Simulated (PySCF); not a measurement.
A survey of 31P NMR shifts

Non-relativistic Hamiltonian, no solvent model, one conformer, rapidly exchanging positions averaged. Geometry: GFN2-xTB; NMR shieldings at PBE0/pcSseg-1/GIAO; PySCF 2.14.

Shieldings were converted by a linear fit to measured shifts: 31P (scatter 18.1 ppm rms vs H3PO4, solution or neat liquid). Occasional misses reach two or three times the rms, and more in compound classes unlike the fitted ones.

**Question.** Give the 31P shifts of `CN(C)c1pcpc([SiH3])p1`.

**Answer.** 
```json
{"compound": "[CH3:1][N:2]([CH3:3])[c:4]1[p:5][cH:6][p:7][c:8]([SiH3:9])[p:10]1", "environment": "P7: phosphorus bonded to 2 C, in a 6-membered ring", "δ (ppm)": "196.7"}
{"compound": "[CH3:1][N:2]([CH3:3])[c:4]1[p:5][cH:6][p:7][c:8]([SiH3:9])[p:10]1", "environment": "P10: phosphorus bonded to 2 C, in a 6-membered ring", "δ (ppm)": "170.6"}
{"compound": "[CH3:1][N:2]([CH3:3])[c:4]1[p:5][cH:6][p:7][c:8]([SiH3:9])[p:10]1", "environment": "P5: phosphorus bonded to 2 C, in a 6-membered ring", "δ (ppm)": "138.9"}
```

**Question.** Order these by 31P shift, lowest first.
A. FC(F)=C(F)P1CC1
B. C=C/P=C\C(F)(F)F
C. C/C=P\C(F)=C(F)F
D. CSc1ncc(C)cp1
E. C/N=C/[SiH2]P([SiH3])[SiH3]
F. CSc1nc(C)ccp1

**Answer.** E (-299.1 ppm, phosphorus bonded to 3 Si), A (-224.4 ppm, phosphorus bonded to 3 C, in a 3-membered ring), F (153.0 ppm, phosphorus bonded to 2 C, in a 6-membered ring), D (168.8 ppm, phosphorus bonded to 2 C, in a 6-membered ring), C (198.9 ppm, phosphorus bonded to 2 C), B (302.2 ppm, phosphorus bonded to 2 C).

Time and hardware: 7 timed runs behind this (PBE0/pcSseg-1 NMR shielding; inputs of 12 to 20 atoms) needed 22 s to 2.6 min of wall time each (median 88 s), on one thread of Arm Neoverse V1 (where recorded). Some hosts were shared with other jobs.
